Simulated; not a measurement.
A set of 12 reactions (group exchange), with CCSD(T)/CBS values in kJ/mol:

```
                                                                         reaction     ΔE
                   `C=N[SiH2]S` + `C[CH](C)[SbH2]` → `C=N[SiH2][SbH2]` + `CC(C)S`   39.4
                               `N[Si@H](F)C[Si@@H](N)F` + `NCN` → 2 `NC[SiH](N)F`   61.2
                            `NB(F)[O][GeH3]` + `CSCO` → `OC[S][GeH3]` + `COB(N)F`   45.5
          `N=[CH][AlH][F]` + `[F][AlH][SH]` → `N=[CH][Al]([F])[SH]` + `[F][AlH2]`   -6.8
          `O[SiH2]C#C[SiH3]` + `[OH][GeH3]` → `[OH][GeH2][C]#C[SiH3]` + `O[SiH3]`   19.2
                            `C[Se][InH2]` + `C[SiH3]` → `C[SiH2][Se]C` + `[InH3]`   58.9
                           `[F][Zn][CH2]Cl` + `C=[Se]` → `ClCC=[Se]` + `[F][ZnH]`   -4.0
                                        `CO[SiH](O)O` + BH₃ → `B[SiH](O)OC` + H₂O  142.9
                           `C#C[TeH]` + `C[SiH](O)F` → `C[Si](O)(F)[TeH]` + `C#C`  -88.5
        `C=C=C(O)[SiH2]S` + `F[SiH2][GeH3]` → `S[SiH2][SiH2][GeH3]` + `C=C=C(O)F`  198.6
`C[SiH2][B](C)[AlH2]` + `O=C[SiH2][SiH3]` → `O=C[SiH2][SiH2][AlH2]` + `CB[SiH2]C`  -40.5
       `[CH3][SnH]([CH3])[CH3]` + `CCCCC(C)C` → `CCCCC(C)CC` + `[CH3][SnH2][CH3]`   34.8
```

Calculated with an electronic-structure code (gas phase, PBE0-D4/def2-TZVP geometries, no zero-point term in ΔE). CCSD(T)/CBS adds triple-zeta CCSD(T) − MP2 to the extrapolated MP2 energy (def2 sets, frozen cores). This one scheme is used for every species. DFT in def2-TZVPP. B3LYP here is the variant with VWN-RPA as its local correlation; programs differ in this. def2 core potentials past Kr. For Ge, In, Sb, Se, Sn, Te outer-core shells are correlated without core-valence functions, which leaves a few kJ/mol of doubt a bond. Scalar relativity is left out up to krypton. Each species was taken in one conformer, which may not be the lowest.

Question: Give the mean, mean absolute and largest difference (level minus CCSD(T)/CBS, kJ/mol) for: r2SCAN-D4, PBE0-D4, ωB97X-V, ωB97M-V, B2PLYP, PBE, r2SCAN, PBE0, B3LYP, MP2/def2-TZVPP, SCS-MP2/def2-TZVPP, CCSD(T)/def2-TZVPP, HF/def2-QZVPP, SCS-MP2/def2-QZVPP. (Estimate.)

Answer: Computed: 
```
             level  mean  mean absolute  largest
         r2SCAN-D4  -3.0            4.9    -16.6
           PBE0-D4  -6.7            7.4    -28.5
           ωB97X-V  -3.2            3.8    -14.2
           ωB97M-V  -1.7            3.5     -8.6
            B2PLYP   0.8            2.3      6.9
               PBE  -6.4            8.1    -32.9
            r2SCAN  -2.6            4.6    -16.4
              PBE0  -5.5            6.4    -26.9
             B3LYP  -0.4            3.9      8.3
    MP2/def2-TZVPP   1.8            4.4      9.0
SCS-MP2/def2-TZVPP   2.3            4.8     11.2
CCSD(T)/def2-TZVPP  -0.7            3.0      7.1
     HF/def2-QZVPP   3.4            5.9     25.6
SCS-MP2/def2-QZVPP   3.0            4.1     13.9
```

The largest T1 diagnostic in the set is 0.018, for `[F][ZnH]` (customary mark 0.02).

CCSD(T)/CBS is a level of theory with its own doubt, and the functionals carry their triple-zeta basis error, so these figures describe this set and don't rank the functionals.

Wall times of runs on species here (3 to 26 atoms): PBE0-D4/def2-TZVPP single point (47 runs), 0.2 to 37 s each on 2 to 6 threads, plus one NVIDIA H100 GPU for 3 of the runs; B97M-V/def2-TZVPP single point (34 runs), 0.55 to 33 s each on 2 to 6 threads, plus one NVIDIA H100 GPU for 2 of the runs; wB97M-V/def2-TZVPP single point (47 runs), 0.55 to 40 s each on 2 to 6 threads, plus one NVIDIA H100 GPU for 3 of the runs; PBE0-D4/def2-TZVP relaxation (47 runs), 0.8 s to 6.5 min each on 2 to 6 threads, plus one NVIDIA H100 GPU for 4 of the runs; CCSD(T)/def2-QZVPP single point (9 runs), 1.4 s to 4.3 min each on 2 to 4 threads, plus one NVIDIA H100 GPU for one of the runs; PBE0-D4/def2-TZVP vibrational analysis (32 runs), 0.8 s to 7.5 min each on 2 to 4 threads. They ran on various AMD EPYC, Arm Neoverse and Intel Xeon processors (where recorded). Some hosts and some GPUs were shared, so the times are rough. The program was a development build.
